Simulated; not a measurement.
Results of a calculation; reference values are marked as such.
The mean radii <r> (bohr) of the occupied orbitals of an atom or ion are listed with their occupations. Code: a radial shooting solver on a logarithmic mesh with Libxc functionals. Model: non-relativistic Kohn-Sham, LB94 model potential, spin-polarised, spherical densities, point nucleus.

| orbital | occ. | <r> |
|---|---|---|
| 1s down | 1 | 0.01480 |
| 1s up | 1 | 0.01480 |
| 2s up | 1 | 0.06149 |
| 2s down | 1 | 0.06148 |
| 2p up | 3 | 0.05176 |
| 2p down | 3 | 0.05175 |
| 3s up | 1 | 0.1481 |
| 3s down | 1 | 0.1481 |
| 3p up | 3 | 0.1396 |
| 3p down | 3 | 0.1397 |
| 3d up | 5 | 0.1200 |
| 3d down | 4 | 0.1200 |

Name the element and its charge. Open shells, if any, are filled with parallel spins first.

Answer. Z = 102, nobelium, charge +75: No75+ in [Ar] 3d9. The 1s radius gives Z: for a bare nucleus <r> = 1.5/Z, 0.01471 bohr for Z = 102, and screening makes it slightly larger (0.01480 here). The occupations add up to 27, and the charge is Z minus that.

Timing: the calculation behind this needed 0.11 s on one thread (processor not recorded).
